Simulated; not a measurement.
One start relaxed at several levels (unnamed code in def2-TZVP with def2 ECPs; correlated levels with the program's default frozen cores; the program runs unrestricted): SnH4, multiplicity 3.

```xyz
5

Sn    -0.0549    -0.0218     0.0000
H     -1.0736     1.1365    -0.5063
H      0.2623    -1.0727    -1.1787
H     -0.5751    -0.7370     1.3308
H      1.4413     0.6950     0.3541
```
Charge 0, spin multiplicity 3.

MP2 started from a stationary point reached with r2SCANh/def2-TZVP with def2 ECPs; CCSD(T) started from a stationary point reached with r2SCANh/def2-TZVP with def2 ECPs. Bonds are judged by distance (1.2 times the sum of covalent radii, 1.32 for bridging hydrogen, 1.5 where pieces are held stiffly; atoms across a flat four-ring of two O, N, S or halogen bridges, and doubly bridged s-block atoms, are not joined).

The multiplicity alone is fixed; the levels may sit in different spatial states.

```
level                                                                                                                                                        first stationary point  lowering from it (kcal/mol)                                   final structure  point group  Sn–H bonds (Å)  lowest mode (cm⁻¹)  rough cost (core-s, shared machine)
---------  ------------------------------------------------------------------------------------------------------------------------------------------------------------------------  ---------------------------  ------------------------------------------------  -----------  --------------  ------------------  -----------------------------------
r2SCANh    no bound minimum reached, the pieces drift apart (imaginary modes left, in cm⁻¹: 23i, 11i; the symmetry of the start may hold them in an orientation that does not bind)                          0.0  separated H3Sn + H (closest contact H···H 4.3 Å)           Cs  1.710 to 1.711                   -                                   70
CAM-B3LYP                                                                                                                          no bound minimum reached, the pieces drift apart                          0.0  separated H3Sn + H (closest contact H···H 6.0 Å)           C1           1.710                   -                                   70
MP2                                                                                                            very flat minimum (lowest mode 5 cm⁻¹; its symmetry is not resolved)                          0.0  separated H3Sn + H (closest contact H···H 5.2 Å)          C3v           1.691                   5        80 (from a pre-relaxed start)
CCSD(T)                                                                                                        very flat minimum (lowest mode 7 cm⁻¹; its symmetry is not resolved)                          0.0  separated H3Sn + H (closest contact H···H 5.0 Å)          C3v           1.705                   7      1000 (from a pre-relaxed start)
```

Spin–orbit coupling is left out, which matters for heavy atoms. Which piece holds the spin is not read from the run. Distances between the pieces and their soft modes are only loosely converged.
r2SCANh: At this level the state lies 76.9 kcal/mol above the end found at multiplicity 1.
r2SCANh, CAM-B3LYP: At the end point <S²> = 2.00.
CAM-B3LYP: At this level the state lies 79.9 kcal/mol above the end found at multiplicity 1.
MP2: At this level the state lies 74.8 kcal/mol above the end found at multiplicity 1.
MP2, CCSD(T): At the end point <S²> of the reference = 2.00.
CCSD(T): At this level the state lies 77.6 kcal/mol above the end found at multiplicity 1.
CCSD(T): Frozen orbitals beyond the core potentials: 4.
